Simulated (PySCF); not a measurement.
C3H8OS, SMILES S(C)COC. Atoms are numbered in the order given.

```xyz
13

C      1.6011    -1.2138     0.1462
O      1.6313     0.1452     0.5035
C      0.3836     0.6926     0.7763
S     -0.8128     0.7551    -0.6217
C     -1.8335    -0.7104    -0.2888
H      1.0906    -1.8288     0.9167
H      1.0877    -1.3626    -0.8224
H      2.6420    -1.5524     0.0533
H      0.5596     1.7377     1.0696
H     -0.1285     0.1626     1.6080
H     -2.2449    -0.6823     0.7323
H     -1.2857    -1.6526    -0.4418
H     -2.6725    -0.6750    -0.9988
```
Charge 0, spin multiplicity 1.

Coordinates come from a r2SCAN-D4/def2-SVP optimisation. The values are those of a single conformer.

Method: PySCF with B3LYP/def2-TZVP.

ESP charges are fitted to the potential on shells at 1.4 to 2.0 van der Waals radii. Atomic charges (e):

```json
[
 {"atom": "C1", "IAO": "-0.19", "ESP fit": "-0.37", "meta-Löwdin": "-0.11", "Mulliken": "-0.19", "Löwdin": "-0.37"},
 {"atom": "O2", "IAO": "-0.38", "ESP fit": "-0.18", "meta-Löwdin": "-0.37", "Mulliken": "-0.28", "Löwdin": "0.15"},
 {"atom": "C3", "IAO": "-0.12", "ESP fit": "-0.07", "meta-Löwdin": "-0.05", "Mulliken": "-0.03", "Löwdin": "-0.55"},
 {"atom": "S4", "IAO": "0.07", "ESP fit": "-0.13", "meta-Löwdin": "0.02", "Mulliken": "-0.10", "Löwdin": "0.44"},
 {"atom": "C5", "IAO": "-0.50", "ESP fit": "-0.50", "meta-Löwdin": "-0.39", "Mulliken": "-0.35", "Löwdin": "-0.53"},
 {"atom": "H6", "IAO": "0.11", "ESP fit": "0.14", "meta-Löwdin": "0.09", "Mulliken": "0.09", "Löwdin": "0.10"},
 {"atom": "H7", "IAO": "0.13", "ESP fit": "0.16", "meta-Löwdin": "0.10", "Mulliken": "0.12", "Löwdin": "0.10"},
 {"atom": "H8", "IAO": "0.15", "ESP fit": "0.16", "meta-Löwdin": "0.12", "Mulliken": "0.13", "Löwdin": "0.11"},
 {"atom": "H9", "IAO": "0.17", "ESP fit": "0.13", "meta-Löwdin": "0.13", "Mulliken": "0.13", "Löwdin": "0.12"},
 {"atom": "H10", "IAO": "0.12", "ESP fit": "0.12", "meta-Löwdin": "0.09", "Mulliken": "0.09", "Löwdin": "0.11"},
 {"atom": "H11", "IAO": "0.14", "ESP fit": "0.16", "meta-Löwdin": "0.12", "Mulliken": "0.13", "Löwdin": "0.10"},
 {"atom": "H12", "IAO": "0.14", "ESP fit": "0.16", "meta-Löwdin": "0.11", "Mulliken": "0.12", "Löwdin": "0.10"},
 {"atom": "H13", "IAO": "0.16", "ESP fit": "0.21", "meta-Löwdin": "0.13", "Mulliken": "0.13", "Löwdin": "0.11"}
]
```

Computed Mayer and Wiberg (Löwdin basis) orders of the bonds:
```json
[
 {"bond": "C1–O2", "Mayer": "0.97", "Wiberg": "1.51"},
 {"bond": "O2–C3", "Mayer": "1.03", "Wiberg": "1.58"},
 {"bond": "C3–S4", "Mayer": "1.07", "Wiberg": "1.43"},
 {"bond": "S4–C5", "Mayer": "1.07", "Wiberg": "1.48"},
 {"bond": "C1–H6", "Mayer": "0.96", "Wiberg": "0.93"},
 {"bond": "C1–H7", "Mayer": "0.96", "Wiberg": "0.93"},
 {"bond": "C1–H8", "Mayer": "0.97", "Wiberg": "0.93"},
 {"bond": "C3–H9", "Mayer": "0.95", "Wiberg": "0.90"},
 {"bond": "C3–H10", "Mayer": "0.96", "Wiberg": "0.89"},
 {"bond": "C5–H11", "Mayer": "0.96", "Wiberg": "0.94"},
 {"bond": "C5–H12", "Mayer": "0.95", "Wiberg": "0.94"},
 {"bond": "C5–H13", "Mayer": "0.96", "Wiberg": "0.93"}
]
```
